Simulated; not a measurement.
Starting geometry of a relaxation: [BH3N]+, multiplicity 3.

```xyz
5

B      0.7695    -0.0786    -0.0234
N     -0.4894     0.0791     0.0050
H      1.9043    -0.2369    -0.0324
H     -1.0016     0.9688     0.1105
H     -1.1828    -0.7323    -0.0598
```
Charge +1, spin multiplicity 3.

Describe the outcome of relaxing it with r2SCANh/def2-TZVP, unrestricted.

After 12 energy evaluations the energy has fallen by 40.9 kcal/mol and the intended bonds are there, in a shape that is bent, 119°. The end point (Cs): minimum.

Final geometry:
```xyz
5

B      0.9950     0.3370     0.0589
N     -0.5307     0.1289     0.0204
H      1.7114    -0.5884    -0.0947
H     -1.1904     0.9037     0.1489
H     -0.9853    -0.7811    -0.1335
```

At this level the state lies 90.5 kcal/mol above the end found at multiplicity 1. At the end point <S²> = 2.01. Bonds are judged by distance (1.2 times the sum of covalent radii, 1.32 for bridging hydrogen, 1.5 where pieces are held stiffly; atoms across a flat four-ring of two O, N, S or halogen bridges, and doubly bridged s-block atoms, are not joined).
